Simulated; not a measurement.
Es21+, configuration [Xe] 4f14 5d10 (the NIST ground configuration). All-electron calculation, scalar-relativistic Kohn-Sham, SCAN, spin-polarised, spherical densities, finite nucleus; meta-GGA in the generalised Kohn-Sham scheme; Fermi nuclear charge, rms radius 5.85 fm (estimated from 0.836 A^(1/3) + 0.57 fm). Program: a radial shooting solver on a logarithmic mesh with Libxc functionals.

Normalised radial functions P(r) = r R(r), r in bohr:

```
   r/bohr * 5s, o 5p (the largest magnitude, 1.61, reaches the edge; | marks zero, & curves that meet)
 0.001676                             o   *
   0.0022                             o    *
 0.002865                             |o   *
 0.003731                             |o    *
 0.004858                             |o    *
 0.006326                             | o  *
 0.008303                             |  o*
  0.01081                             | * o
  0.01408                            *|     o
  0.01833                         *   |      o
  0.02387                      *      |       o
  0.03133                     *       |      o
   0.0408                      *      |    o
  0.05312                           * o
  0.06917                       o     |     *
   0.0908                   o         |          *
   0.1182                    o        |        *
    0.154                          *  o
   0.2005               *             |          o
    0.261               *             |              o
   0.3426                             |  &
   0.4461              o              |                     *
   0.5809   o                         |                          *
   0.7564        o                    |                 *
    0.985                   o         |      *
    1.293                          o  |*
    1.684                             &
    2.192                             &
```

5s: eigenvalue -876.16 eV, 4 radial nodes at r = 0.0134, 0.0563, 0.146, 0.330 bohr, <r> = 0.568 bohr, 90 % of the charge inside 0.797 bohr. 5p: eigenvalue -722.53 eV, 3 radial nodes at r = 0.0541, 0.154, 0.360 bohr, <r> = 0.632 bohr, 90 % of the charge inside 0.889 bohr.

The run behind this took 0.33 s on one thread (processor not recorded).
